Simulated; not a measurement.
```yaml
crystal:
  periodic: [false, false, false]
  atoms:
    - {symbol: As, position_ang: [0.813959, -0.054243, 1.895513]}
    - {symbol: As, position_ang: [1.714252, -1.136569, -0.166729]}
    - {symbol: As, position_ang: [0.197996, 1.975978, 0.560964]}
    - {symbol: As, position_ang: [-0.171843, -1.178821, -1.713914]}
    - {symbol: As, position_ang: [1.098150, 0.893567, -1.501300]}
    - {symbol: As, position_ang: [-1.516344, 0.437760, 1.365858]}
    - {symbol: Se, position_ang: [-2.136169, -0.937673, -0.440403]}
basis:
  gaussian: {orbitals: def2-TZVP}
magnetization: {spin_polarized: true, initial_magnetization: 2}
hamiltonian: {xc: pbe0, dispersion: d4}
scf: {omitted_lower_state_checks: [starts]}
output: {orbitals: {seedname: orbitals}}
```

```sh
$ dft run in.yaml --threads 4 --pin off --events-out ev --progress --plain --max-ram 4787MiB
```

(1) Does this run fit into the memory that it is given?

Results:

(1) No. It has 336 basis functions, and the program plans for 7 GiB where 5 GiB are given.

The PBE0-D4/def2-TZVP single point behind this (7 atoms in its input) lasted 4.2 s of wall time on 4 threads of Arm Neoverse V1. The host was shared, and the program was a development build.
